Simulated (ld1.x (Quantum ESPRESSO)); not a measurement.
# Ge (Z = 32): variants of one ultrasoft potential

Base potential:

```
Element                 : Ge
Generator               : ld1.x (Quantum ESPRESSO) 7.5
Type                    : ultrasoft
Functional              : PBEsol
Relativity              : scalar-relativistic
Frozen core             : [Ar]
Valence charge          : 14
Reference configuration : 3d10 4s2 4p2
Partial waves           : 4s (bound): rcut 1.20, rcutus 1.55 bohr; 4s channel at 0.5 Ry: rcut 1.20, rcutus 1.55 bohr; 4p (bound): rcut 1.70, rcutus 2.25 bohr; 4p channel at 2.45 Ry: rcut 1.70, rcutus 2.25 bohr; 3d (bound): rcut 0.90, rcutus 1.05 bohr; 3d channel at -1.7 Ry: rcut 0.90, rcutus 1.05 bohr
Local potential         : all-electron potential smoothed inside 1.90 bohr (lloc = -1)
Core correction         : Bessel-smoothed model core inside 0.75 bohr
Augmentation charge     : built from norm-conserving waves at rcut, not smoothed further
```

All-electron outer shells of the reference configuration (PBEsol, scalar-relativistic, ld1.x):

| shell | level (eV) | outermost node (bohr) | outermost maximum (bohr) |
| --- | --- | --- | --- |
| 3s | -168.12 | 0.26 | 0.54 |
| 3p | -115.43 | 0.23 | 0.54 |
| 3d | -29.31 | – | 0.50 |
| 4s | -11.74 | 0.77 | 1.75 |
| 4p | -3.90 | 0.82 | 2.22 |

Cutoffs, loose and tight: the cutoffs (Ry, on a coarse ladder) from which the occupation-weighted sum of valence levels, in a spherical-Bessel basis at the reference potential, stays within 10 and 1 mRy of its value at 400 Ry. They do not see the model core or the augmentation charge, which bear on the density cutoff. Test errors are all-electron minus pseudo excitation energies from the reference, over the configurations 3d10 4s2 4p1; 3d10 4s2 4p0; 3d10 4s1 4p0; 3d10 4s2 4p2.3; 3d10 4s0 4p4; 3d10 4s1 4p3; 3d9 4s2 4p2. A dash means not determined; rows that change the core or the reference have their own tests. The largest error is taken over the tests solved by every variant that gives reliable tests at all: 3d10 4s0 4p4; 3d10 4s1 4p0; 3d10 4s1 4p3; 3d10 4s2 4p0; 3d10 4s2 4p1; 3d10 4s2 4p2.3.

A true bound ghost makes a file unfit for plane-wave use even where its test errors are small: the radial tests pick states by their node count and pass the ghost by.

```tsv
change	outcome	cutoff, loose	cutoff, tight	bound ghosts	largest test error (meV)
base	generated	140 Ry	230 Ry	none	-25
augmentation PSQ, inside the norm-conserving radii	generated	140 Ry	230 Ry	none	-18
core correction Bessel-smoothed model core inside 0.80 bohr	generated	140 Ry	230 Ry	none	-25
local potential all-electron potential smoothed inside 2.50 bohr (lloc = -1)	generated	140 Ry	230 Ry	none	-26
type RRKJ; waves now 4s (bound): rc 1.55 bohr; 3d (bound): rc 1.05 bohr; 4p (bound): rc 2.25 bohr; local potential the p channel	failed: compute_phi: phi has nodes before r_c	–	–	–	–
local potential all-electron potential smoothed inside 1.05 bohr (lloc = -1)	generated	140 Ry	230 Ry	s	-24
waves 4p (bound): rcut 1.70, rcutus 2.78 bohr; 4p channel at 2.45 Ry: rcut 1.70, rcutus 2.78 bohr	generated	140 Ry	230 Ry	none	-25
waves 3d (bound): rcut 0.90, rcutus 1.42 bohr; 3d channel at -1.7 Ry: rcut 0.90, rcutus 1.42 bohr	generated	55 Ry	90 Ry	none	-26
waves 4s (bound): rcut 0.96, rcutus 1.02 bohr; 4s channel at 0.5 Ry: rcut 0.96, rcutus 1.02 bohr	failed: run_pseudo: Errors in PS-KS equation	–	–	–	–
functional PBE	generated	140 Ry	230 Ry	none	-25
wave 4s channel at 0.5 Ry: rcut 1.20, rcutus 1.55 bohr becomes 4s channel at -0.75 Ry: rcut 1.20, rcutus 1.55 bohr	generated	140 Ry	230 Ry	none	+1371
local potential all-electron potential smoothed inside 1.25 bohr (lloc = -1)	generated	140 Ry	230 Ry	s	-24
```

Q: What comes out with this change to the base: all radii but the core radius scaled by about 0.97 (s 1.50, p 2.18, d 1.02 bohr, rcut 1.16/1.64/0.88); local potential all-electron potential smoothed inside 1.84 bohr (lloc = -1)?

A: outcome: generated; cutoff, loose: 160 Ry; cutoff, tight: 260 Ry; bound ghosts: none; largest test error (meV): -25.

Cost: 13 timed runs behind this (2 unconverged or failed) lasted 0.12 to 2.6 s of wall time each (median 1.8 s), on one thread (processor not recorded).
